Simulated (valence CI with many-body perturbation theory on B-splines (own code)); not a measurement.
# Cn99+: electric-dipole lines

Computed by valence CI with perturbative core correlation (CI+MBPT): three valence electrons over a frozen Dirac-Fock core [Ne], radial functions for each j: 11 s, 11 p, 9 d, 7 f, 5 g, 2 h, 1 i, with the one-electron correlation potential Σ1, the two-electron term Σ2, the three-electron term Σ3, Breit, model QED; selected CI, second order for the rest (own B-spline code, finite nucleus).

The last digits are not significant, and no measured levels were compared; by estimate large intervals hold to a few tenths of a per cent, small ones and those within an open d or f shell to about a per cent. The start configuration was taken from a lighter ion of the sequence.

Lines 101 to 150 of 242 in falling wavelength, among levels below 64142 × 10³ cm⁻¹, chosen from the strongest by gf and those to the six lowest levels. Wavelengths and rates use the calculated energies. Electric multipoles are in the length gauge, E1 and E2 with the static RPA response of the core. Weak lines are less certain than strong ones. Lines between different terms over intervals too small for the method are left out, as are lines whose strength nearly cancels. The highest levels of a list are the least certain.

Levels are named by their leading jj configuration (3d3/2^4 stands for four electrons in 3d with j = 3/2), which in mixed levels can hold well under half, so a name can repeat and another be missing. Letters in brackets count levels of one name in rising energy.

```
λ vac (nm)                          Upper                       Lower   A (s⁻¹)  log gf  Branch %
    0.3724     (3s 3p3/2 3d5/2) J=3/2 [a]          (3s^2 3d5/2) J=5/2  1.61e+13   -0.87      77.4
    0.3723      (3p1/2 3p3/2 3d5/2) J=9/2      (3s 3p1/2 3d5/2) J=7/2  3.96e+13   -0.08      98.4
    0.3720          (3p1/2 3d3/2^2) J=5/2       (3p1/2^2 3d3/2) J=3/2  3.52e+13   -0.36      98.2
    0.3720  (3p1/2 3p3/2 3d3/2) J=5/2 [a]      (3s 3p1/2 3d3/2) J=5/2  1.93e+13   -0.62      27.7
    0.3707          (3p1/2 3p3/2^2) J=3/2  (3s 3p1/2 3p3/2) J=3/2 [b]  1.47e+13   -0.92      10.4
    0.3705     (3s 3p3/2 3d3/2) J=3/2 [b]          (3s^2 3d3/2) J=3/2  5.63e+13   -0.33      16.6
    0.3705  (3p1/2 3p3/2 3d5/2) J=5/2 [a]      (3s 3p1/2 3d5/2) J=7/2  9.46e+12   -0.93      18.3
    0.3703  (3p1/2 3p3/2 3d5/2) J=5/2 [b]      (3s 3p1/2 3d5/2) J=3/2  2.87e+13   -0.45      25.4
    0.3702  (3p1/2 3p3/2 3d3/2) J=3/2 [a]      (3s 3p1/2 3d3/2) J=5/2  3.53e+13   -0.54      29.3
    0.3701     (3s 3p3/2 3d3/2) J=5/2 [a]      (3s 3p1/2 3p3/2) J=5/2  5.45e+12   -1.17       9.4
    0.3698  (3p1/2 3p3/2 3d5/2) J=5/2 [b]  (3s 3p1/2 3d5/2) J=5/2 [b]  1.57e+13   -0.71      13.9
    0.3698  (3p1/2 3p3/2 3d5/2) J=7/2 [a]  (3s 3p1/2 3d5/2) J=5/2 [a]  8.44e+13    0.14      81.3
    0.3697     (3s 3p1/2 3p3/2) J=3/2 [b]          (3s^2 3p1/2) J=1/2  2.46e+13   -0.70      99.6
    0.3696     (3s 3p3/2 3d5/2) J=7/2 [b]          (3s^2 3d5/2) J=5/2  1.84e+14    0.48      98.7
    0.3694  (3p1/2 3p3/2 3d3/2) J=1/2 [b]      (3s 3p1/2 3d3/2) J=1/2  2.66e+13   -0.96      18.2
    0.3690          (3p1/2^2 3p3/2) J=3/2          (3s 3p1/2^2) J=1/2  1.34e+13   -0.96      98.0
    0.3688      (3p1/2 3p3/2 3d5/2) J=1/2      (3s 3p1/2 3d5/2) J=3/2  2.22e+13   -1.04      81.9
    0.3687     (3s 3p3/2 3d3/2) J=5/2 [c]          (3s^2 3d3/2) J=3/2  3.31e+14    0.61      80.5
    0.3686      (3p1/2 3p3/2 3d3/2) J=7/2      (3s 3p1/2 3d3/2) J=5/2  1.37e+14    0.35      99.6
    0.3686     (3s 3p3/2 3d3/2) J=1/2 [a]  (3s 3p1/2 3p3/2) J=3/2 [b]  3.47e+12   -1.85       2.8
    0.3682     (3s 3p3/2 3d3/2) J=3/2 [a]  (3s 3p1/2 3p3/2) J=3/2 [b]  1.35e+13   -0.96       5.7
    0.3681  (3p1/2 3p3/2 3d3/2) J=5/2 [a]  (3s 3p1/2 3d3/2) J=3/2 [a]  4.93e+13   -0.22      70.9
    0.3680          (3p1/2 3p3/2^2) J=3/2      (3s 3p1/2 3p3/2) J=5/2  3.38e+13   -0.56      23.9
    0.3678  (3p1/2 3p3/2 3d5/2) J=5/2 [b]      (3s 3p1/2 3d5/2) J=7/2  2.68e+13   -0.49      23.7
    0.3677  (3p1/2 3p3/2 3d5/2) J=3/2 [a]  (3s 3p1/2 3d5/2) J=5/2 [a]  2.28e+13   -0.73      27.2
    0.3672  (3p1/2 3p3/2 3d5/2) J=3/2 [b]  (3s 3p1/2 3d5/2) J=5/2 [b]  6.50e+13   -0.28      67.7
    0.3672          (3p1/2 3p3/2^2) J=1/2  (3s 3p1/2 3p3/2) J=3/2 [b]  1.47e+14   -0.23      95.1
    0.3669     (3s 3p3/2 3d3/2) J=1/2 [b]          (3s^2 3d3/2) J=3/2  2.46e+14    0.00      56.5
    0.3667         (3s 3p1/2 3p3/2) J=1/2          (3s^2 3p1/2) J=1/2  1.98e+14   -0.10      99.9
    0.3667             (3s 3p3/2^2) J=1/2          (3s^2 3p3/2) J=3/2  1.46e+14   -0.23      99.7
    0.3666     (3s 3p3/2 3d3/2) J=5/2 [a]  (3s 3p1/2 3p3/2) J=3/2 [a]  2.03e+13   -0.61      35.0
    0.3664     (3s 3p3/2 3d3/2) J=5/2 [b]  (3s 3p1/2 3p3/2) J=3/2 [b]  4.58e+13   -0.26      19.7
    0.3663  (3p1/2 3p3/2 3d3/2) J=3/2 [a]  (3s 3p1/2 3d3/2) J=3/2 [a]  7.27e+13   -0.23      60.5
    0.3663             (3s 3d3/2^2) J=5/2  (3s 3p1/2 3d3/2) J=3/2 [b]  2.80e+14    0.53      70.3
    0.3662     (3s 3p3/2 3d5/2) J=3/2 [b]          (3s^2 3d5/2) J=5/2  1.82e+14    0.17      97.9
    0.3661  (3p1/2 3p3/2 3d3/2) J=3/2 [b]      (3s 3p1/2 3d3/2) J=1/2  1.62e+14    0.11      48.4
    0.3661  (3p1/2 3p3/2 3d5/2) J=7/2 [b]  (3s 3p1/2 3d5/2) J=5/2 [a]  5.23e+13   -0.08      86.5
    0.3661     (3s 3d3/2 3d5/2) J=5/2 [a]      (3s 3p1/2 3d5/2) J=7/2  1.37e+13   -0.78      10.1
    0.3659     (3s 3p3/2 3d5/2) J=5/2 [b]          (3s^2 3d5/2) J=5/2  1.70e+14    0.31      96.3
    0.3656  (3p1/2 3p3/2 3d3/2) J=1/2 [a]  (3s 3p1/2 3d3/2) J=3/2 [a]  1.34e+14   -0.27      90.0
    0.3655     (3s 3p3/2 3d3/2) J=3/2 [a]      (3s 3p1/2 3p3/2) J=5/2  3.47e+12   -1.56       1.5
    0.3654             (3s 3p3/2^2) J=3/2          (3s^2 3p3/2) J=3/2  2.95e+14    0.37      99.8
    0.3653             (3s 3d3/2^2) J=3/2       (3p1/2^2 3p3/2) J=3/2  6.55e+13   -0.28      30.2
    0.3648  (3p1/2 3p3/2 3d5/2) J=5/2 [b]  (3s 3p1/2 3d5/2) J=5/2 [a]  3.69e+13   -0.35      32.6
    0.3647  (3p1/2 3p3/2 3d3/2) J=5/2 [b]       (3p1/2^2 3p3/2) J=3/2  5.22e+13   -0.20      27.2
    0.3647     (3s 3d3/2 3d5/2) J=7/2 [a]      (3s 3p1/2 3d5/2) J=7/2  1.02e+14    0.21      69.4
    0.3647         (3s 3p3/2 3d3/2) J=7/2      (3s 3p1/2 3p3/2) J=5/2  1.12e+14    0.25      99.5
    0.3646          (3p1/2 3p3/2^2) J=3/2  (3s 3p1/2 3p3/2) J=3/2 [a]  2.62e+13   -0.68      18.5
    0.3644  (3p1/2 3p3/2 3d3/2) J=5/2 [b]      (3s 3p1/2 3d3/2) J=5/2  6.45e+13   -0.11      33.6
    0.3642     (3s 3p3/2 3d3/2) J=3/2 [b]      (3s 3p1/2 3p3/2) J=1/2  1.12e+14   -0.05      32.9
```

(1) How does gf follow from A for the line at 0.3646 nm?

Answers

(1) gf = 1.4992 × (2J+1)_upper × A / σ², with σ = 27430189 cm⁻¹ and 2J+1 = 4: gf = 0.209.

Run time: the run behind this needed 1.9 min of wall time on one thread of Arm Neoverse V1. The host was shared, so the time is rough.
